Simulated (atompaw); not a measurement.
No (Z = 102): one change to a PAW (atompaw) potential, before and after

```
Element                 : No
Generator               : atompaw 4.2.0.5
Type                    : PAW
Functional              : PBE
Relativity              : scalar-relativistic
Frozen core             : [Xe] 4f14 5d10
Valence charge          : 24
Reference configuration : 5f14 6s2 6p6 7s2 7p0
Partial waves           : 6s (bound): rc 2.25 bohr; 7s (bound): rc 3.00 bohr; 6p (bound): rc 2.05 bohr; 7p (bound, empty): rc 3.00 bohr; 6d channel at 0.05 Ry: rc 3.00 bohr; 5f (bound): rc 1.15 bohr; 5f channel at 1.2 Ry: rc 1.15 bohr
Local potential         : troulliermartins scheme with l = 4 at 1 Ry, radius 2.70 bohr
Core correction         : smooth core density matched at 2.95 bohr
Augmentation charge     : sinc compensation charge, radius 2.55 bohr; PAW radius 3.00 bohr; waves and projectors: custom polynom vanderbiltortho
```

All-electron outer shells of the reference configuration (PBE, scalar-relativistic, ld1.x):

```json
{"shell": "5d", "level (eV)": "-146.50", "outermost node (bohr)": "0.36", "outermost maximum (bohr)": "0.65"}
{"shell": "6s", "level (eV)": "-64.01", "outermost node (bohr)": "0.64", "outermost maximum (bohr)": "1.09"}
{"shell": "6p", "level (eV)": "-25.60", "outermost node (bohr)": "0.73", "outermost maximum (bohr)": "1.35"}
{"shell": "5f", "level (eV)": "-5.78", "outermost node (bohr)": "0.36", "outermost maximum (bohr)": "0.79"}
{"shell": "7s", "level (eV)": "-4.13", "outermost node (bohr)": "1.45", "outermost maximum (bohr)": "3.12"}
{"shell": "7p", "level (eV)": "-0.79", "outermost node (bohr)": "1.95", "outermost maximum (bohr)": "5.08"}
```

Change: augmentation sinc compensation charge, radius 2.55 bohr; PAW radius 3.00 bohr; waves and projectors: custom rrkj vanderbiltortho.

Cutoffs: the cutoffs (Ry, on a coarse ladder) from which the occupation-weighted sum of valence levels, in a spherical-Bessel basis at the reference potential, stays within 10 and 1 mRy of its value at 400 Ry; they do not see the model core or the augmentation charge, which bear on the density cutoff.

Question: What does the change do?

Answer: The potential gets neither clearly harder nor softer (160 Ry and 260 Ry → 160 Ry and 260 Ry); the range in which the p phases agree widens (upper end 1.0 → 4.8); neither file shows a bound ghost.

| quantity | base | changed |
| --- | --- | --- |
| cutoff, loose | 160 Ry | 160 Ry |
| cutoff, tight | 260 Ry | 260 Ry |
| loose cutoff by channel (10 mRy a level) | s 10 Ry, p 15 Ry, f 90 Ry | s 10 Ry, p 15 Ry, f 100 Ry |
| bound ghosts | none | none |
| s: phases at 3.00 bohr within 0.05 rad from the reference energy up to (Ry; the scan ends near 5) | 2.0 | 1.5 |
| p: phases at 3.00 bohr within 0.05 rad from the reference energy up to (Ry; the scan ends near 5) | 1.0 | 4.8 |
| d: phases at 3.00 bohr within 0.05 rad from the reference energy up to (Ry; the scan ends near 5) | 0.5 | 1.1 |
| f: phases at 3.00 bohr within 0.05 rad from the reference energy up to (Ry; the scan ends near 5) | to the end of the scan | to the end of the scan |
| lowest overlap eigenvalue by channel | s 0.44, p 0.53, d 1.00, f 0.98 | s 0.34, p 0.05, d 1.00, f 0.93 |

 The cutoffs see the waves, projectors and local potential, not the compensation charge or the core.

Two timed runs behind this needed 18 s of wall time each, on one thread (processor not recorded).
